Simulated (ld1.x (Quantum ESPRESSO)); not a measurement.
# LDA (PZ) PAW dataset for actinium, non-relativistic all-electron reference.

ld1.x (Quantum ESPRESSO) 7.5 was run on this input:

```
&input
   title='Ac', zed=89., rel=0, dft='PZ', iswitch=3,
   config='[Rn] 5f0 6d1 7s2 7p0',
   nld=4, rlderiv=5.05, eminld=-2.0, emaxld=5.0, deld=0.02
 /
 &inputp
   pseudotype=3, lpaw=.true., tm=.true., lloc=-1, rcloc=2.10,
   nlcc=.true., new_core_ps=.true.,
   which_augfun='PSQ', rmatch_augfun_nc=.true.,
   file_pseudopw='Ac.UPF', file_wfcaegen='ae.wfc', file_wfcncgen='nc.wfc', file_beta='beta', file_chi='chi', file_wfcusgen='us.wfc'
 /
8
7S  1  0   2.00   0.00  3.70  4.65  0.0
7S  1  0   0.00   2.85  3.70  4.65  0.0
7P  2  1   0.00   0.00  3.75  4.10  0.0
7P  2  1   0.00   0.25  3.75  4.10  0.0
6D  3  2   1.00   0.00  3.05  3.55  0.0
6D  3  2   0.00   1.35  3.05  3.55  0.0
5F  4  3   0.00   0.00  1.65  1.85  0.0
5F  4  3   0.00   0.55  1.65  1.85  0.0
 &test
   configts(1)='5f0 6d1 7s2 7p0'
 /
```

Command:

```bash
ld1.x < Ac.in > Ac.out
```

Output (shortened: banner, matrices, multipoles, cross overlaps and the repeated all-electron block are left out):

```
[... start of the log left out ...]
     Expected ecutrho=     234.9766 due to l1=  3   l2=  3

     Estimated PAW energy = -806.315277 Ryd

     ------------------- End of pseudopotential generation -------------------

     Computing logarithmic derivative in   5.04114

       Warning: n=1, l=0 expected 0 nodes, found 1
       Setting wfc to zero for this iteration
       (This warning will only be printed once per wavefunction)

       Zero norm: self consistency problem; state:  3 (l=  0, j=0.0)
       Zero norm: self consistency problem; state:  3 (l=  0, j=0.0)

       Warning: n=3, l=2 expected 0 nodes, found 1
       Setting wfc to zero for this iteration
       (This warning will only be printed once per wavefunction)

       Zero norm: self consistency problem; state:  2 (l=  2, j=0.0)
       Zero norm: self consistency problem; state:  3 (l=  0, j=0.0)
       Zero norm: self consistency problem; state:  2 (l=  2, j=0.0)
       Zero norm: self consistency problem; state:  3 (l=  0, j=0.0)
       Zero norm: self consistency problem; state:  2 (l=  2, j=0.0)
       Zero norm: self consistency problem; state:  3 (l=  0, j=0.0)
       Zero norm: self consistency problem; state:  2 (l=  2, j=0.0)
       Zero norm: self consistency problem; state:  3 (l=  0, j=0.0)

 %%%%%%%%%%%%%%%%%%%%%%%%%%%%%%%%%%%%%%%%%%%%%%%%%%%%%%%%%%%%%%%%%%%%%%%%%%%%%%
     Error in routine run_pseudo (1):
     Errors in PS-KS equation
 %%%%%%%%%%%%%%%%%%%%%%%%%%%%%%%%%%%%%%%%%%%%%%%%%%%%%%%%%%%%%%%%%%%%%%%%%%%%%%

     stopping ...
```

The run stopped because the pseudo-atom solver did not find the valence states with the expected number of nodes, which is the usual sign of a ghost state.

The run took about 0.59 s on one core of a shared server CPU.
